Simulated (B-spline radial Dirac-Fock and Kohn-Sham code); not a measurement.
## Magnetic form factor of the 4d shell of Md⁶¹⁺

System: Md⁶¹⁺, configuration [Kr] 4d4.

These are calculated numbers from a B-spline atomic structure program; the model is relativistic Hartree-Fock (Dirac-Fock) wave functions, averaged over the configuration. ⟨j_K⟩ is the integral of the 4d radial density with the spherical Bessel function j_K(4πsr), s = sin θ/λ.

```csv
s (Å⁻¹),⟨j0⟩,⟨j2⟩,⟨j4⟩
0,1.0000,0.0000,0.0000
0.05,0.9985,0.0006,0.0000
0.1,0.9939,0.0025,0.0000
0.15,0.9862,0.0055,0.0000
0.2,0.9757,0.0097,0.0000
0.25,0.9622,0.0150,0.0001
0.3,0.9460,0.0214,0.0002
0.35,0.9271,0.0288,0.0003
0.4,0.9057,0.0370,0.0005
0.45,0.8820,0.0461,0.0008
0.5,0.8561,0.0559,0.0012
0.6,0.7987,0.0772,0.0024
0.7,0.7352,0.0999,0.0043
0.8,0.6673,0.1232,0.0070
0.9,0.5969,0.1461,0.0107
1,0.5258,0.1677,0.0153
1.1,0.4555,0.1872,0.0210
1.2,0.3876,0.2040,0.0278
1.4,0.2639,0.2275,0.0439
1.6,0.1623,0.2359,0.0624
```

Radial moments of the shell: ⟨r²⟩ = 0.08347, ⟨r⁴⟩ = 0.01015, ⟨r⁶⟩ = 0.001608 in powers of bohr.
